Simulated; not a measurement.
Reactions of FGaH2SSe (`[F][Ga]([SH])[SeH]`).

Computed with an electronic-structure code on PBE0-D4/def2-TZVP structures; ΔE is electronic, products minus reactants. CCSD(T)/CBS is the MP2 limit (def2-TZVPP, def2-QZVPP) plus CCSD(T) − MP2 in def2-TZVPP, frozen cores. This one scheme is used for every species, atoms too. Open shells (•) are unrestricted, without spin–orbit coupling. Spin–orbit coupling would lower the free atoms: a little for F, S; clearly for Ga, Se. For Ga, Se outer-core shells are correlated without core-valence functions, so the limit isn't a true one: a few kJ/mol of doubt a bond, and 10 to 20 or more in all where bonds break to atoms. Scalar relativity is left out up to krypton. Each species was taken in one conformer, which may not be the lowest.

Task: Order these by ΔE at CCSD(T)/CBS, lowest first. (An estimate is asked.)
A. `[F][Ga]([SH])[SeH]` → F• + Ga• + 2 H• + S• + Se•
B. `[F][Ga]([SH])[SeH]` + NH₃ → `[NH2][Ga]([F])[SH]` + H₂Se
C. `[F][Ga]([SH])[SeH]` + `[SeH][SiH2][SeH]` → `[SeH][SiH]([SeH])[SeH]` + `[F][GaH][SH]`
D. `[F][Ga]([SH])[SeH]` + CH₄ → `[CH3][Ga]([F])[SeH]` + H₂S
E. `[F][Ga]([SH])[SeH]` + H₂S → `[F][Ga]([SH])[SH]` + H₂Se
F. `[F][Ga]([SH])[SeH]` + H₂O → `[OH][Ga]([F])[SH]` + H₂Se

Result: E (+3.8 kcal/mol), C (+8.0 kcal/mol), F (+12.2 kcal/mol), B (+15.3 kcal/mol), D (+21.5 kcal/mol), A (+420.0 kcal/mol).

Largest T1 diagnostic: 0.014, for `[OH][Ga]([F])[SH]`.

Wall times of runs on species here (3 to 8 atoms): PBE0-D4/def2-TZVPP single point (13 runs), 0.2 to 8 s each on 2 to 4 threads; PBE0-D4/def2-TZVP vibrational analysis (10 runs), 0.8 to 85 s each on 2 to 4 threads, plus one NVIDIA H100 GPU for 2 of the runs. They ran on AMD EPYC 7R13 or Arm Neoverse V2 (where recorded). Some hosts and some GPUs were shared, so the times are rough. The program was a development build.
